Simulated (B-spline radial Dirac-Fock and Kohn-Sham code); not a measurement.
X-ray lines that fill the 3p3/2 vacancy in Cf³⁺

System: Cf³⁺, configuration [Rn] 5f8 7p1 (an excited configuration).

Method: a relativistic independent-particle model: LDA orbitals of the hole state, radiative multipoles to third order, Auger rates from the Coulomb interaction with a continuum orbital, Dirac-Fock energies. Computed with a radial atomic solver.

```csv
line,multipole,energy (eV),rate (s⁻¹),share (%)
M3-M4,E1,640.1,2.79e+11,0.0893
M3-M5,E1,876.9,6.95e+12,2.22
M3-N1,E1,3305.3,4.91e+13,15.7
M3-N2,E2,3496.3,1.81e+11,0.0578
M3-N3,E2,3829.4,1.54e+11,0.0493
M3-N4,E1,4130.3,2.27e+13,7.27
Mγ (M3-N5),E1,4190.1,1.67e+14,53.6
M3-N6,E2,4588.2,4.72e+11,0.151
M3-N7,E2,4604.0,2.81e+12,0.901
M3-O1,E1,4705.1,1.31e+13,4.18
M3-O4,E1,4987.3,5.37e+12,1.72
M3-O5,E1,4999.9,4.07e+13,13.0
M3-P1,E1,5072.3,2.80e+12,0.898
M3-O7,E2,5128.7,1.54e+11,0.0492
```

The listed lines hold 100.0 % of the radiative rate. The radiative width is 0.206 eV in the length form and 0.205 eV in the velocity form; the two differ because the transition energies are not eigenvalue differences of the potential that gave the orbitals.
